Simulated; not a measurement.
Pt III, 76 electrons, occupied as [Xe] 4f14 5d8. Method: Dirac Kohn-Sham, PBE, spin-unpolarised, spherical densities, point nucleus; open shells are shared between the two j in proportion to 2j + 1; computed with a radial shooting solver on a logarithmic mesh with Libxc functionals.

X-ray form factor f0, the Fourier transform of the density (f0(0) = 76):

| sin(theta)/lambda (1/angstrom) | f0 (electrons) |
|---|---|
| 0.05 | 75.231 |
| 0.1 | 73.078 |
| 0.15 | 69.933 |
| 0.2 | 66.251 |
| 0.25 | 62.414 |
| 0.3 | 58.674 |
| 0.4 | 51.930 |
| 0.5 | 46.287 |
| 0.6 | 41.556 |
| 0.8 | 33.921 |
| 1 | 27.929 |
| 1.25 | 22.355 |
| 1.5 | 18.649 |
| 2 | 14.599 |

Cost: the run behind this needed 0.33 s on one thread (processor not recorded).
